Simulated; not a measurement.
Reaction R1 → P1, each structure at its B3LYP-D3(BJ)/def2-TZVP stationary point, reached from a drawn start; harmonic modes at that level show minima.
R1, GeH9NOSi (SMILES N.[SiH3][O][GeH3]) (charge 0, multiplicity 1):
```
atom    x (Å)    y (Å)    z (Å)
----  -------  -------  -------
Si     1.9209   0.9966  -0.0621
O      0.3756   0.4709   0.1110
Ge    -1.1953   0.9282  -0.6176
H      1.9859   2.4750   0.0563
H      2.7350   0.3743   1.0032
H      2.4648   0.6138  -1.3888
H     -1.4637  -0.0361  -1.7826
H     -2.2369   0.7796   0.4971
H     -1.0832   2.3827  -1.1083
N     -0.7281  -2.4415   0.9449
H     -0.1849  -1.5927   0.8276
H     -1.0403  -2.7392   0.0282
H     -1.5499  -2.2118   1.4909
```
P1, GeH9NOSi (SMILES N[SiH3].[OH][GeH3]) (charge 0, multiplicity 1):
```xyz
13

Si    -1.572     0.898    -0.736
N     -0.037     1.659    -0.410
H     -2.212     0.635     0.569
H     -2.501     1.705    -1.568
H     -1.286    -0.366    -1.448
H     -0.041     2.468     0.197
H      0.570     1.841    -1.198
O      1.580    -0.220     1.193
Ge     1.185    -1.905     0.764
H      1.057     0.418     0.672
H      2.067    -2.770     1.674
H     -0.313    -2.189     1.015
H      1.503    -2.172    -0.725
```

P less R. No zero-point or thermal terms; no spin–orbit coupling. One arrangement of each flexible species, with no search for the lowest. No counterpoise correction.

Correlated levels freeze the cores. In cc and def2 sets filled d and f shells under p-block atoms count as core.

Run with an electronic-structure code (Gaussian orbitals). All values are computed, each at the level named.

Total energies in hartree:

```
structure  PBE/def2-TZVPPD  r2SCAN/def2-TZVPPD  CCSD(T)/def2-TZVPPD
---------  ---------------  ------------------  -------------------
R1            -2501.365574        -2501.893042         -2499.795458
P1            -2501.353389        -2501.877774         -2499.778800
```

Question: Work out the reaction energy at each level in kcal/mol (1 hartree = 627.50947 kcal/mol), and say how far PBE/def2-TZVPPD lies from CCSD(T)/def2-TZVPPD.

Answer: 
- PBE/def2-TZVPPD: (-2501.353389) − (-2501.365574) = 0.012185 hartree = 7.65 kcal/mol
- r2SCAN/def2-TZVPPD: (-2501.877774) − (-2501.893042) = 0.015268 hartree = 9.58 kcal/mol
- CCSD(T)/def2-TZVPPD: (-2499.778800) − (-2499.795458) = 0.016658 hartree = 10.45 kcal/mol
PBE/def2-TZVPPD less CCSD(T)/def2-TZVPPD: -2.80 kcal/mol. CCSD(T)/def2-TZVPPD is the level counted from, the highest shown, and no exact or measured value.

The program is a quantum-chemistry and plane-wave code.
